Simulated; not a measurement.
`FC(F)C#CC(F)(F)F`. The species carries charge 0 and has multiplicity 1.

```xyz
10

F    -0.509    1.203   -2.522
C    -0.460    1.600   -1.232
F    -1.665    2.114   -0.905
C    -0.146    0.463   -0.366
C     0.148   -0.444    0.356
C     0.499   -1.560    1.237
F    -0.398   -2.542    1.148
F     0.549   -1.164    2.509
F     1.691   -2.063    0.917
H     0.291    2.392   -1.142
```

(1) List the harmonic frequencies (cm⁻¹, unscaled) at PBE0-D4/def2-TZVP. (An estimate is asked.)

Results:

(1) The calculation gave: 2, 77, 87, 195, 224, 341, 451, 464, 538, 560, 623, 637, 682, 812, 1022, 1126, 1157, 1200, 1203, 1293, 1364, 1396, 2414, 3084.

Wall-clock time of a run on this molecule: PBE0-D4/def2-TZVP vibrational analysis, 6.6 min. It ran on 8 threads of Intel Xeon at 2.5 GHz. Shared host; development build.
